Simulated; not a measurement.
Reaction (ligand exchange at a Zn–S bond): `C[S][Zn][CH](C)C` + H–F → `C[CH](C)[Zn][F]` + CH₃SH

Computed with an electronic-structure code on PBE0-D4/def2-TZVP structures; ΔE is electronic, products minus reactants. CCSD(T)/CBS adds triple-zeta CCSD(T) − MP2 to the extrapolated MP2 energy (def2 sets, frozen cores). This one scheme is used for every species. Functionals use def2-TZVPP. B3LYP here is the variant with VWN-RPA as its local correlation; programs differ in this. HSE06 is defined as in plane-wave codes. Scalar relativity is left out up to krypton. Each species was taken in one conformer, which may not be the lowest.

```
             level  ΔE (kcal/mol)  difference from CCSD(T)/CBS
       LDA (SPW92)           -0.2                         -0.2
            PBE-D4           -0.6                         -0.6
         revPBE-D4           -0.3                         -0.3
           BLYP-D4           -3.0                         -3.0
         r2SCAN-D4           -1.6                         -1.6
            B97M-V           -3.2                         -3.2
           PBE0-D4            0.7                          0.7
          B3LYP-D4           -1.9                         -1.9
        r2SCANh-D4           -0.9                         -0.9
        r2SCAN0-D4           -0.1                         -0.1
          HSE06-D4            0.8                          0.8
          BHLYP-D4           -1.3                         -1.3
      CAM-B3LYP-D4           -3.4                         -3.4
           ωB97X-V           -2.6                         -2.6
           ωB97M-V           -1.4                         -1.4
            B2PLYP           -2.5                         -2.5
            revPBE           -2.3                         -2.3
              BLYP           -5.2                         -5.2
              PBE0           -0.4                         -0.4
             B3LYP           -3.8                         -3.8
           r2SCANh           -1.4                         -1.4
           r2SCAN0           -0.6                         -0.6
             HSE06           -0.3                         -0.3
             BHLYP           -3.1                         -3.1
         CAM-B3LYP           -4.6                         -4.6
           LC-ωPBE           -3.0                         -3.0
       HF/def2-SVP           -3.4                         -3.4
      MP2/def2-SVP           -1.8                         -1.8
     CCSD/def2-SVP           -3.4                         -3.4
  CCSD(T)/def2-SVP           -2.8                         -2.8
     HF/def2-TZVPP           -3.5                         -3.5
    MP2/def2-TZVPP            0.8                          0.8
SCS-MP2/def2-TZVPP           -1.3                         -1.3
   CCSD/def2-TZVPP           -1.3                         -1.3
CCSD(T)/def2-TZVPP           -0.5                         -0.5
     HF/def2-QZVPP           -4.5                         -4.5
    MP2/def2-QZVPP            0.7                          0.7
SCS-MP2/def2-QZVPP           -1.3                         -1.3
     MP2/CBS(def2)            1.3                          1.3
    CCSD/CBS(def2)           -0.8                         -0.8
       CCSD(T)/CBS            0.0                            0
```

Largest T1 diagnostic among the species: 0.014.

From r2SCAN to r2SCAN0 (25 % exact exchange), in def2-TZVPP and without D4, ΔE moves by +1.4 kcal/mol. The D4 term adds +1.8 kcal/mol with B3LYP and +1.1 kcal/mol with PBE0; it sums over pairs of atoms, weighted by their polarisabilities, and B3LYP, whose exchange is more repulsive, gets the larger term.

Wall times of runs on species here (2 to 16 atoms): CCSD(T)/def2-SVP single point (2 runs), 0.15 to 0.2 s each on 2 to 4 threads; BHLYP-D4/def2-TZVPP single point (4 runs), 0.2 to 6 s each on 2 to 8 threads, plus one NVIDIA H100 GPU for one of the runs; r2SCANh-D4/def2-TZVPP single point (4 runs), 0.45 to 8.5 s each on 2 to 8 threads, plus one NVIDIA H100 GPU for one of the runs; r2SCAN-D4/def2-TZVPP single point (4 runs), 0.5 to 6.5 s each on 2 to 8 threads, plus one NVIDIA H100 GPU for one of the runs; LC-wPBE/def2-TZVPP single point (3 runs), 0.4 to 5.5 s each on 2 to 8 threads, plus one NVIDIA H100 GPU for one of the runs; PBE0-D4/def2-TZVP vibrational analysis (4 runs), 1.2 s to 2.6 min each on 2 to 8 threads, plus one NVIDIA H100 GPU for one of the runs. They ran on Arm Neoverse V1 or Intel Xeon 6975P-C (where recorded). Some hosts and some GPUs were shared, and the program was a development build.
